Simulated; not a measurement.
Reaction (redistribution): `F[SiH2][SbH2]` + `CO[SiH](C)O` → `C[SiH](O)[SbH2]` + `CO[SiH2]F`

Program: an electronic-structure code. Geometries: PBE0-D4/def2-TZVP. ΔE: electronic, gas phase. CCSD(T)/CBS is the MP2 limit (def2-TZVPP, def2-QZVPP) plus CCSD(T) − MP2 in def2-TZVPP, frozen cores. Elements past krypton have def2 core potentials. For Sb outer-core shells are correlated without core-valence functions, which leaves a few kJ/mol of doubt a bond. One conformer a species, not always the lowest.

```json
{"species": "`F[SiH2][SbH2]`", "CCSD/def2-TZVPP energy (Eh)": "-630.82208"}
{"species": "`CO[SiH](C)O`", "CCSD/def2-TZVPP energy (Eh)": "-520.26558"}
{"species": "`C[SiH](O)[SbH2]`", "CCSD/def2-TZVPP energy (Eh)": "-646.04784"}
{"species": "`CO[SiH2]F`", "CCSD/def2-TZVPP energy (Eh)": "-505.04004"}
```

Work out ΔE.

ΔE = (-646.04784) + (-505.04004) − (-630.82208) − (-520.26558) = -0.00022 Eh = -0.6 kJ/mol. CCSD(T)/CBS gives -1.4 kJ/mol.

Largest T1 diagnostic among the species: 0.013.

Wall times of runs on species here: PBE0-D4/def2-TZVP vibrational analysis (2 runs), 88 s to 2.1 min each. They ran on 2 threads of Arm Neoverse V1 (where recorded). Some shared hosts; development build.
